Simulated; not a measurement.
Consider the cleavage of the Ge–Si bond: `[GeH3][SiH]1CN1` + `NC=O` → `O=C[NH][GeH3]` + `C1N[SiH2]1`.

Isolated molecules relaxed with PBE0-D4/def2-TZVP; ΔE leaves out vibrations. CBS: MP2 limit from def2 TZ/QZ plus the TZ coupled-cluster correction, frozen cores. This one scheme is used for every species. DFT in def2-TZVPP. B3LYP here is the variant with VWN-RPA as its local correlation; programs differ in this. For Ge outer-core shells are correlated without core-valence functions, which leaves a few kJ/mol of doubt a bond. Scalar relativity is left out up to krypton. Each species was taken in one conformer, which may not be the lowest.

`[GeH3][SiH]1CN1`:

```xyz
11

Ge    0.866   -0.999    1.558
Si    0.127   -0.314   -0.581
C    -1.290    0.818   -0.880
N     0.077    1.401   -0.852
H     0.423   -2.445    1.840
H     0.261   -0.073    2.623
H     2.399   -0.939    1.654
H     0.485   -1.206   -1.715
H    -1.945    1.176   -0.089
H    -1.785    0.747   -1.847
H     0.384    1.834   -1.711
```

`NC=O`:

Z-matrix (Å, degrees):
```
N
C 1 1.351
H 1 1.003 2 121.3
H 1 1.006 2 119.3 3 -180.0
O 2 1.206 1 125.0 3 180.0
H 2 1.107 1 112.3 3 -0.0
```

`O=C[NH][GeH3]`:

Cartesian coordinates in Å:
```
O -0.634 -0.063 1.877
C 0.347 -0.553 1.361
N 0.638 -0.414 0.051
Ge -0.530 0.582 -1.013
H 1.079 -1.153 1.933
H 1.474 -0.853 -0.298
H -0.584 2.020 -0.494
H -1.907 -0.085 -1.011
H 0.116 0.519 -2.406
```

`C1N[SiH2]1`:

Z-matrix (Å, degrees):
```
C
Si 1 1.829
N 1 1.494 2 61.5
H 1 1.090 2 117.4 3 107.8
H 1 1.087 2 123.6 3 -101.3
H 2 1.481 1 117.8 3 -107.7
H 2 1.478 1 124.7 3 97.4
H 3 1.009 1 116.0 2 119.2
```

```csv
level,ΔE (kJ/mol)
r2SCAN-D4,12.8
B2PLYP,3.6
PBE,22.4
r2SCAN,12.6
PBE0,18.3
B3LYP,9.5
HF/def2-TZVPP,-9.7
SCS-MP2/def2-TZVPP,-6.1
```

Q: What does CCSD(T)/CBS give? (Estimate.)

A: Computed: +4.1 kJ/mol. The listed levels differ from it by 8.7, -0.5, 18.3, 8.5, 14.2, 5.4, -13.8, -10.2 kJ/mol.

Largest T1 diagnostic among the species: 0.016.

From PBE to PBE0 (25 % exact exchange), in def2-TZVPP and without D4, ΔE moves by −4.1 kJ/mol. In def2-TZVPP, CCSD(T) changes the Hartree–Fock value by +10.4 kJ/mol (the triples alone add +0.9 kJ/mol) and MP2 changes it by +7.8 kJ/mol.

CCSD(T)/CBS has its own doubt, a few kJ/mol and more with outer-core shells, so smaller differences from it don't rank the levels.

Wall-clock times of runs on species here (6 to 11 atoms): PBE0-D4/def2-TZVPP single point (4 runs), 0.3 to 3.6 s each; r2SCAN-D4/def2-TZVPP single point (4 runs), 0.55 to 5.5 s each; PBE0-D4/def2-TZVP relaxation (4 runs), 1.9 to 56 s each; CCSD(T)/def2-TZVPP single point (4 runs), 1.8 s to 3 min each; PBE0-D4/def2-TZVP vibrational analysis (3 runs), 7 s to 2.8 min each. They ran on 2 to 4 threads of various AMD EPYC and Arm Neoverse processors (where recorded). Some hosts were shared, so the times are rough. The program was a development build.
